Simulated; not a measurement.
Saddle point of CH9BN2, closed shell (BNH₄ ([BH2][NH2]) + CH₅N ([CH3][NH2]) → CH₆BN ([BH2][NH][CH3]) + NH₃ (still joined by a long B–N bond); bonds formed: N2–H5; dative contacts that become bonds: B1–N6; bonds broken: H5–N6; bonds weakened to dative contacts: B1–N2), PBE0-D4/def2-TZVP structure:

```xyz
13
angstrom
B -0.6344 -0.6708 0.5393
N 0.6912 -1.5597 0.3764
H -1.4331 -0.8925 -0.3409
H -1.0735 -0.7314 1.6641
H 1.0173 -0.3324 0.2259
N 0.1635 0.6843 0.2810
C -0.1231 1.4638 -0.9100
H 0.7359 -2.1820 -0.4186
H 1.0231 -2.0421 1.2002
H 0.2300 1.2793 1.0967
H -1.1185 1.9196 -0.8759
H -0.0956 0.8082 -1.7831
H 0.6172 2.2558 -1.0552
```

Energies are electronic, without zero-point energy. Barriers and step energies count from the start structure reached by relaxing down the imaginary mode; all methods use the PBE0-D4 structures, on which another method's saddle can fall below an end. Program: an electronic-structure code. Basis: def2-TZVPP, with def2-QZVPP for the basis limit. Cores are frozen in the correlated methods. B3LYP uses VWN-RPA correlation. Extrapolation: Hartree–Fock as exp(−7.88 √X), correlation as X^−2.97.

```json
{"method": "SPW92", "barrier (kcal/mol)": "13.06", "step energy (kcal/mol)": "4.29"}
{"method": "PBE-D4", "barrier (kcal/mol)": "16.14", "step energy (kcal/mol)": "3.64"}
{"method": "BLYP-D4", "barrier (kcal/mol)": "18.65", "step energy (kcal/mol)": "3.71"}
{"method": "r2SCAN-D4", "barrier (kcal/mol)": "18.60", "step energy (kcal/mol)": "4.08"}
{"method": "B97M-V", "barrier (kcal/mol)": "21.84", "step energy (kcal/mol)": "3.72"}
{"method": "PBE0-D4", "barrier (kcal/mol)": "18.71", "step energy (kcal/mol)": "3.91"}
{"method": "B3LYP-D4", "barrier (kcal/mol)": "20.46", "step energy (kcal/mol)": "3.92"}
{"method": "r2SCAN0-D4", "barrier (kcal/mol)": "20.33", "step energy (kcal/mol)": "4.19"}
{"method": "BHLYP-D4", "barrier (kcal/mol)": "23.81", "step energy (kcal/mol)": "4.15"}
{"method": "CAM-B3LYP-D4", "barrier (kcal/mol)": "20.88", "step energy (kcal/mol)": "4.22"}
{"method": "wB97X-V", "barrier (kcal/mol)": "21.02", "step energy (kcal/mol)": "4.28"}
{"method": "wB97M-V", "barrier (kcal/mol)": "21.02", "step energy (kcal/mol)": "4.26"}
{"method": "B2PLYP", "barrier (kcal/mol)": "?", "step energy (kcal/mol)": "4.02"}
{"method": "PBE-QIDH", "barrier (kcal/mol)": "?", "step energy (kcal/mol)": "4.24"}
{"method": "RPA on PBE", "barrier (kcal/mol)": "21.02", "step energy (kcal/mol)": "4.47"}
{"method": "HF", "barrier (kcal/mol)": "30.15", "step energy (kcal/mol)": "3.79"}
{"method": "MP2", "barrier (kcal/mol)": "?", "step energy (kcal/mol)": "4.57"}
{"method": "CCSD", "barrier (kcal/mol)": "23.16", "step energy (kcal/mol)": "4.49"}
{"method": "CCSD(T)", "barrier (kcal/mol)": "21.66", "step energy (kcal/mol)": "4.53"}
```

Q: Fill in the withheld barriers. (Judge from chemistry; the value comes from the calculation.)

A: The calculation gives: MP2 20.37; PBE-QIDH 20.55; B2PLYP 20.92 kcal/mol. Each is the energy of the saddle less that of the start structure, by the same method.

For comparison, the barrier by CCSD(T) at an estimated basis limit (MP2 extrapolated from triple and quadruple zeta, plus CCSD(T) − MP2 in triple zeta) is 21.83 kcal/mol.

No T1 diagnostic of these runs exceeds 0.010.

Labels in which every atom is bracketed show which atoms are joined, not bond orders.

For scale, one of the runs: CCSD(T)/def2-TZVPP, 250 basis functions, launched by `dft run in.yaml --threads 4 --pin off --events-out ev --progress --plain --max-ram 9574MiB`. Hardware: 4 CPU threads of an Arm Neoverse V1, shared host. Wall time 120 s; peak host memory 5.6 GiB.
